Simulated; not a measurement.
Results of a calculation; reference values are marked as such.
Neutral copernicium, configuration [Rn] 5f13 6d9 7s2 7p2 (a chosen configuration; the ground configuration is not known). Level of theory: scalar-relativistic Kohn-Sham, LDA (Slater exchange, Perdew-Wang correlation), spin-polarised, spherical densities, finite nucleus; open shells are filled with parallel spins first (spin-orbit coupling, left out, can overturn this in heavy ions); Fermi nuclear charge, rms radius 6.07 fm (estimated from 0.836 A^(1/3) + 0.57 fm) (a radial shooting solver on a logarithmic mesh with Libxc functionals).

X-ray form factor f0, the Fourier transform of the density (f0(0) = 112):

sin(theta)/lambda (1/angstrom)  f0 (electrons)
0.05                                   110.349
0.1                                    106.248
0.15                                   101.085
0.2                                     95.673
0.25                                    90.372
0.3                                     85.352
0.4                                     76.383
0.5                                     68.807
0.6                                     62.397
0.8                                     52.227
1                                       44.649
1.25                                    37.717
1.5                                     32.585
2                                       24.812

Time and hardware: the calculation behind this took 0.63 s on one thread (processor not recorded).
